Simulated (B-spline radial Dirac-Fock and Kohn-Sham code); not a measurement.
Method: Dirac-Fock ΔSCF + Breit + QED. Computed with a radial B-spline solver. Free atoms and ions in their tabulated ground configurations, energies from the vacuum level.

Question: Order these levels by binding energy, lowest first.
A. Fr³⁺ 4p3/2
B. Zn²⁺ 2p1/2
C. Ge⁵⁺ 2p1/2
D. Gd²⁺ 3p1/2
E. Co⁵⁺ 2p1/2
F. I⁶⁺ 3p3/2

Answer: A (877.6 eV), E (907.9 eV), F (965.1 eV), B (1074.5 eV), C (1342.9 eV), D (1718.7 eV).

Question: Order these levels by binding energy, lowest first.
A. Sr⁶⁺ 4p
B. No⁺ 5d5/2
C. Cm⁵⁺ 6p3/2
D. Es³⁺ 6s
E. Es⁷⁺ 5f
F. Np⁵⁺ 6s

Answer: C (79.75 eV), D (96.40 eV), A (102.7 eV), F (111.5 eV), E (113.9 eV), B (162.2 eV).
